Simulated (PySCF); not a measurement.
Isomers of C7H16Si2, one GFN2-xTB conformer each. Single-point energies are computed at PBE0/pcSseg-1 (PySCF, gas phase, no added dispersion term), electronic only.

Task: Rank them by PBE0/pcSseg-1 energy, lowest first (kcal/mol).
A. `[CH3:1][SiH:2]([CH3:3])[CH2:4][CH2:5][C:6]#[C:7][CH2:8][SiH3:9]` with C1–Si2–C4–C5 173°, Si2–C4–C5–C6 73°
B. `[CH2:1]=[CH:2][C@@H:3]1[CH2:4][C@@H:5]1[C@H:6]([SiH3:7])[CH2:8][SiH3:9]` with C1–C2–C3–C4 -144°, C4–C5–C6–Si7 -146°, C5–C6–C8–Si9 -64°
C. `[CH2:1]1[CH2:2][CH:3]([Si@H:4]2[CH2:5][CH2:6][CH2:7][SiH2:8]2)[CH2:9]1` with C2–C3–Si4–C5 -174°, C9–C1–C2–C3 11°, C1–C2–C3–Si4 105°, C3–Si4–C5–C6 150°, Si4–C5–C6–C7 -53°
D. `[CH2:1]=[CH:2][Si@@H:3]1[CH2:4][CH2:5][C@@H:6]([CH2:7][CH3:8])[SiH2:9]1` with C1–C2–Si3–C4 115°, C5–C6–C7–C8 -162°, C2–Si3–C4–C5 -97°, Si3–C4–C5–C6 -51°, C4–C5–C6–C7 -69°, C5–C6–Si9–Si3 -29°
E. `[SiH2]1C=C[C@H](C(C)(C)C)[SiH2]1`
F. `[SiH3:1]/[CH:2]=[C:3](\[SiH3:4])[CH:5]1[CH2:6][CH2:7][CH2:8][CH2:9]1` with C2–C3–C5–C6 -118°, C3–C5–C6–C7 161°, C5–C6–C7–C8 -12°, C6–C7–C8–C9 -15°, C7–C8–C9–C5 37°
G. `[CH2:1]1[CH2:2][CH2:3][CH:4]([CH:5]2[SiH2:6][CH2:7][SiH2:8]2)[CH2:9]1` with C3–C4–C5–Si6 -176°, C9–C1–C2–C3 41°, C1–C2–C3–C4 -30°, C2–C3–C4–C5 -115°, C4–C5–Si6–C7 129°
H. `[CH2:1]=[CH:2][C@@H:3]1[CH2:4][C@H:5]1[C@@H:6]([SiH3:7])[CH2:8][SiH3:9]` with C1–C2–C3–C4 -147°, C4–C5–C6–Si7 151°, C5–C6–C8–Si9 166°
I. `[CH2:1]=[CH:2][CH2:3][C@@H:4]1[CH2:5][SiH2:6][SiH2:7][C@H:8]1[CH3:9]` with C1–C2–C3–C4 -106°, C2–C3–C4–C5 -66°, C3–C4–C5–Si6 -73°, C4–C5–Si6–Si7 -25°, C5–Si6–Si7–C8 -1°, Si6–Si7–C8–C9 -97°

Result: G (0.0), C (9.1), D (9.1), E (9.9), I (14.4), F (22.8), A (28.4), H (42.2), B (43.3).

As drawn, the lowest has a four-membered ring, which the highest lacks; the highest has a three-membered ring and a C=C bond outside aromatic rings, which the lowest lacks. Neighbours under 2.5 kcal/mol apart (C1CC([Si@H]2CCC[SiH2]2)C1 and C=C[Si@@H]1CC[C@@H](CC)[SiH2]1; C=C[Si@@H]1CC[C@@H](CC)[SiH2]1 and CC(C)(C)[C@H]1C=C[SiH2][SiH2]1; C=C[C@@H]1C[C@H]1[C@@H]([SiH3])C[SiH3] and C=C[C@@H]1C[C@@H]1[C@H]([SiH3])C[SiH3]) can change places with a better method, another conformer or zero-point energy. C=C[C@@H]1C[C@H]1[C@@H]([SiH3])C[SiH3] and C=C[C@@H]1C[C@@H]1[C@H]([SiH3])C[SiH3] are stereoisomers, 1.1 kcal/mol apart in the conformers taken. GFN2-xTB itself gives, in the same order: 0.3, 10.4, 25.3, 11.8, 16.5, 0.0, 35.4, 22.0, 22.1. GFN2-xTB puts [SiH3]/C=C(\[SiH3])C1CCCC1 lowest instead; measured from each level's own lowest isomer, the values differ by up to 22.8 kcal/mol ([SiH3]/C=C(\[SiH3])C1CCCC1: 0.0 against 22.8).

Task: Which frontier levels, dipoles and rotational constants go with these structures?

Result: 
| SMILES | HOMO (eV, PBE0/pcSseg-1) | LUMO (eV) | dipole (D) | A, B, C (MHz) |
| --- | --- | --- | --- | --- |
| C1CCC(C2[SiH2]C[SiH2]2)C1 | -7.42 | 0.04 | 0.26 | 2307, 705.3, 572.2 |
| C1CC([Si@H]2CCC[SiH2]2)C1 | -7.45 | 0.06 | 0.83 | 2057, 763.8, 677.7 |
| C=C[Si@@H]1CC[C@@H](CC)[SiH2]1 | -7.45 | -0.25 | 0.71 | 2260, 677.0, 607.5 |
| CC(C)(C)[C@H]1C=C[SiH2][SiH2]1 | -7.48 | -0.25 | 1.05 | 1998, 825.5, 704.4 |
| C=CC[C@@H]1C[SiH2][SiH2][C@H]1C | -7.44 | 0.10 | 0.76 | 1638, 779.8, 665.2 |
| [SiH3]/C=C(\[SiH3])C1CCCC1 | -7.49 | -0.71 | 1.30 | 1930, 627.9, 510.1 |
| C[SiH](C)CCC#CC[SiH3] | -6.98 | 0.70 | 0.38 | 1686, 530.1, 439.1 |
| C=C[C@@H]1C[C@H]1[C@@H]([SiH3])C[SiH3] | -6.89 | 0.42 | 0.78 | 2184, 532.9, 452.4 |
| C=C[C@@H]1C[C@@H]1[C@H]([SiH3])C[SiH3] | -6.92 | 0.28 | 0.36 | 1508, 728.9, 538.0 |

Time and hardware: 9 timed runs behind this (PBE0/pcSseg-1 NMR shielding; inputs of 25 atoms) took 75 s to 2.3 min of wall time each (median 1.9 min), on one thread of Arm Neoverse N1 or Arm Neoverse V2. The hosts were shared, so the times are rough.
